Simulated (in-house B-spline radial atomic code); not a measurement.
**Ionising the fermium ion Fm³⁺ with different functionals**

Computed with an all-electron radial atomic-structure program (B-spline basis): four-component Dirac-Coulomb Hamiltonian, Fermi nucleus of rms radius 5.88517 fm, spin-restricted, spherical fractional occupations for the functionals. The ionisation energy is the difference of two self-consistent energies, [Rn] 5f11 → [Rn] 5f10, without Breit or QED terms; ε is the level of the shell that loses the electron (mean over j). The electron is taken from both j subshells in proportion to 2j + 1, so the result is a j average, not the step between ground levels.

Hybrids are left out here: with spherical fractional occupations of an open shell their exact exchange keeps a self-interaction that integer-occupation calculations don't have.

```csv
method,rung,ΔSCF (eV),-ε(5f) (eV)
LDA VWN5,LDA,42.97,34.79
relativistic LDA,LDA,43.16,34.96
LDA PW92,LDA,42.96,34.78
LDA exchange-only,LDA,41.18,33.05
PBE,GGA,42.70,34.51
PBEsol,GGA,42.73,34.54
BLYP,GGA,42.47,34.30
RPBE,GGA,42.64,34.45
PW91,GGA,42.77,34.59
BP86,GGA,42.78,34.59
AM05,GGA,42.74,34.55
OLYP,GGA,43.05,34.81
```

Q: How do they compare with the NIST value?

A: NIST lists 39.3 eV ± 0.4 (semi-empirical, ground level to ground level). Errors run from +1.88 to +3.86 eV. The correlated functionals all miss on the same side by more than they spread, so the cause is common to them (Breit-QED terms, spin polarisation, the choice among j levels, multiplet and fine-structure energies, or a listed next ion that isn't the cheapest removal here) and closeness doesn't rank the functionals.

Cost: 12 timed runs behind this took 2.9 to 3.2 s of wall time each (median 3 s), on one thread (processor not recorded).
